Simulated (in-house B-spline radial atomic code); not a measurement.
A calculation on the mendelevium ion Md⁶³⁺: its settings, and results tabulated from the run. Method: Dirac-Kohn-Sham LDA PW92, spherical fractional occupations, Fermi nucleus of rms radius 5.89206 fm. Calculated with a radial B-spline atomic code at the basis-set limit.

Command:
```bash
python run_scf.py task.json out
```
Settings (nuclear radius in fm, mass in u):
```
Z                101
configuration    [Kr] 4d2
hamiltonian      dirac
method           lda,pw
spin_polarised   False
nucleus          fermi
rms_radius       5.89206
atomic_mass      258.09843
speed_of_light   137.035999084
```

Output (hartree, bohr):
```
 radial grid: 55 intervals, B-splines of order 8, outer radius 1.6327 bohr

 iter        energy (Eh)    residual
    1      -32287.202039    1.53e+01
    2      -32462.335528    2.23e+00
    3      -32466.303015    9.42e-01
    4      -32467.007487    3.96e-01
    5      -32467.152927    6.30e-02
    6      -32467.157094    3.59e-04
    7      -32467.157094    1.79e-06
    8      -32467.157094    4.39e-08

 total energy                    -32467.15709
 kinetic                           43001.8682
 electron-nucleus                 -80661.3899
 Hartree                            5588.5551
 exchange-correlation               -396.1905

 first-order corrections (not in the total)
   Gaunt                            56.8841
   retardation                      -5.7623
   frequency dependence             -1.5724
   self-energy                      51.5570
   Uehling                         -15.0259
   Wichmann-Kroll                    0.8805
   recoil                            0.0395

 orbital      occ     eigenvalue          <r>       <r^2>       <1/r>     <1/r^2>       r_max    small
 1s1/2      2.000     -5493.0177     0.011822 0.000199232     146.245     63486.9    0.006785  1.59e-01
 2s1/2      2.000     -1176.6787     0.048643  0.00287949     37.8942     11097.5     0.04185  3.82e-02
 2p1/2      2.000     -1145.1776    0.0387518  0.00193182     37.9913     3710.02     0.02891  3.85e-02
 2p3/2      4.000      -918.7616    0.0502446  0.00307945     25.4371     892.226     0.03908  3.12e-02
 3s1/2      2.000      -403.6394     0.125922    0.018302     13.8051     2736.99      0.1182  1.36e-02
 3p1/2      2.000      -389.3168     0.117337   0.0161948     13.7395     959.138      0.1085  1.36e-02
 3p3/2      4.000      -334.2238     0.136836   0.0217654     10.4043     236.259       0.128  1.15e-02
 3d3/2      4.000      -312.3375      0.11711   0.0160302       10.28     133.422     0.09736  1.13e-02
 3d5/2      6.000      -301.6937     0.122676   0.0174609     9.68134     114.913      0.1024  1.09e-02
 4s1/2      2.000      -191.0189     0.253124   0.0724238      6.5115     923.294      0.2508  6.12e-03
 4p1/2      2.000      -184.5326     0.247546   0.0698561     6.43873     325.702      0.2445  6.04e-03
 4p3/2      4.000      -165.8173     0.276046   0.0865315     5.27092     84.5666      0.2751  5.34e-03
 4d3/2      0.800      -156.1259     0.262268   0.0789761      5.1504     47.3537      0.2576  5.16e-03
 4d5/2      1.200      -152.4568     0.269704   0.0833249     4.93569     41.2705      0.2654  5.00e-03
```

Time taken, with all properties: 0.85 s on 1 thread of Arm Neoverse V2, on a shared host.

For the Dirac Hamiltonian the kinetic term is c α·p + (β - 1)c².
